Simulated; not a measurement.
Program: an electronic-structure code. Geometries: PBE0-D4/def2-TZVP. ΔE: electronic, gas phase. CBS: MP2 limit from def2 TZ/QZ plus the TZ coupled-cluster correction, frozen cores. Functionals use def2-TZVPP. Elements past krypton have def2 core potentials. For Ge, Sb outer-core shells are correlated without core-valence functions, which leaves a few kJ/mol of doubt a bond. Scalar relativity is left out up to krypton. One conformer a species, not always the lowest.

`[NH2][SbH][OH]` + `N=[C]([SiH3])[GeH3]` → `[OH][SbH][SiH3]` + `N=[C](N)[GeH3]`  (redistribution)

(1) Is it downhill or uphill in electronic energy at CCSD(T)/CBS, and by how much? (Estimate.)

(2) What do these levels give: r2SCAN-D4, B2PLYP, MP2/def2-TZVPP, CCSD(T)/def2-TZVPP, MP2/def2-QZVPP, CCSD/CBS(def2)? (Estimate.)

Largest T1 diagnostic among the species: 0.014.

Results:

(1) The calculation gave: Downhill: ΔE = -22.9 kJ/mol.

(2) The program gave: r2SCAN-D4 -42.1, B2PLYP -31.0, MP2/def2-TZVPP -25.8, CCSD(T)/def2-TZVPP -24.4, MP2/def2-QZVPP -24.1, CCSD/CBS(def2) -23.9 kJ/mol.

In def2-TZVPP, CCSD(T) changes the Hartree–Fock value by +8.3 kJ/mol (the triples alone add +0.9 kJ/mol) and MP2 changes it by +7.0 kJ/mol.

Wall times of runs on species here (7 to 11 atoms): PBE0-D4/def2-TZVPP single point (4 runs), 2.4 to 3.7 s each; CCSD(T)/def2-TZVPP single point (4 runs), 71 s to 2 min each. They ran on 2 to 4 threads of Arm Neoverse V1 or Intel Xeon Platinum 8259CL. The hosts were shared, so the times are rough. The program was a development build.
